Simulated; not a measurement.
Consider the redistribution: `[NH2][Al]([NH2])[F]` + `C=N[SiH2]Cl` → `[NH2][Al]([F])[Cl]` + `C=N[SiH2]N`.

Isolated molecules relaxed with PBE0-D4/def2-TZVP; ΔE leaves out vibrations. CCSD(T)/CBS adds triple-zeta CCSD(T) − MP2 to the extrapolated MP2 energy (def2 sets, frozen cores). This one scheme is used for every species. DFT in def2-TZVPP. HSE06 is defined as in plane-wave codes. Each species was taken in one conformer, which may not be the lowest.

`[NH2][Al]([NH2])[F]`:

Cartesian coordinates in Å:
```
N -1.128 -0.988 0.487
Al 0.384 -0.357 -0.152
N 0.731 1.358 -0.330
F 1.545 -1.437 -0.611
H -1.328 -1.969 0.589
H -1.908 -0.436 0.799
H 0.109 2.110 -0.087
H 1.595 1.720 -0.695
```

`C=N[SiH2]Cl`:

Z-matrix (Å, degrees):
```
Si
N 1 1.722
Cl 1 2.066 2 113.1
H 1 1.478 2 108.1 3 119.3
H 1 1.478 2 108.1 3 -119.3
C 2 1.257 1 127.9 3 -0.0
H 6 1.099 2 123.8 1 -0.0
H 6 1.096 2 120.1 1 180.0
```

`[NH2][Al]([F])[Cl]`:

Cartesian coordinates in Å:
```
N 0.420 0.181 -0.890
Al -0.339 -0.034 0.668
F -1.035 1.247 1.421
Cl -0.381 -1.894 1.597
H 0.469 1.056 -1.385
H 0.865 -0.555 -1.411
```

`C=N[SiH2]N`:

Z-matrix (Å, degrees):
```
Si
N 1 1.750
N 1 1.708 2 114.0
H 1 1.493 2 109.5 3 120.4
H 1 1.482 2 105.7 3 -118.9
C 2 1.257 1 123.1 3 -123.4
H 3 1.007 1 120.1 2 76.0
H 3 1.007 1 120.3 2 -69.0
H 6 1.097 2 120.7 1 -179.8
H 6 1.104 2 124.1 1 0.2
```

Problem. Is it downhill or uphill in electronic energy at CCSD(T)/CBS, and by how much? (Best estimate.)

Solution. The calculation gave: Downhill: ΔE = -22.2 kJ/mol.

Problem. What do these levels give: BLYP-D4, B97M-V, PBE0-D4, r2SCANh-D4, r2SCAN0-D4, HSE06-D4, BLYP, r2SCAN0, CAM-B3LYP, HF/def2-SVP, MP2/def2-TZVPP, CCSD/CBS(def2)? (Best estimate.)

Solution. Computed: BLYP-D4 -18.0, B97M-V -25.6, PBE0-D4 -21.7, r2SCANh-D4 -22.4, r2SCAN0-D4 -23.4, HSE06-D4 -21.8, BLYP -19.4, r2SCAN0 -23.5, CAM-B3LYP -22.6, HF/def2-SVP -29.8, MP2/def2-TZVPP -23.3, CCSD/CBS(def2) -22.8 kJ/mol.

Largest T1 diagnostic among the species: 0.012.

Leaving LDA and LC-ωPBE aside and taking each functional with its dispersion term where it has one, the values spread over 7.6 kJ/mol, from B97M-V to BLYP-D4. In def2-TZVPP, CCSD(T) changes the Hartree–Fock value by +5.4 kJ/mol (the triples alone add +0.6 kJ/mol) and MP2 changes it by +6.3 kJ/mol.

Wall-clock times of runs on species here (6 to 10 atoms): BLYP-D4/def2-TZVPP single point (4 runs), 1.6 to 3.8 s each; LC-wPBE/def2-TZVPP single point (3 runs), 2.9 to 4.8 s each; r2SCAN0-D4/def2-TZVPP single point (4 runs), 3.7 to 7 s each; r2SCANh-D4/def2-TZVPP single point (4 runs), 4.1 to 6.5 s each; PBE0-D4/def2-TZVP relaxation (4 runs), 14 to 37 s each; PBE0-D4/def2-TZVP vibrational analysis (4 runs), 56 s to 2.6 min each. They ran on 2 threads of Arm Neoverse V1 or Intel Xeon Platinum 8488C (where recorded). Some hosts were shared, so the times are rough. The program was a development build.
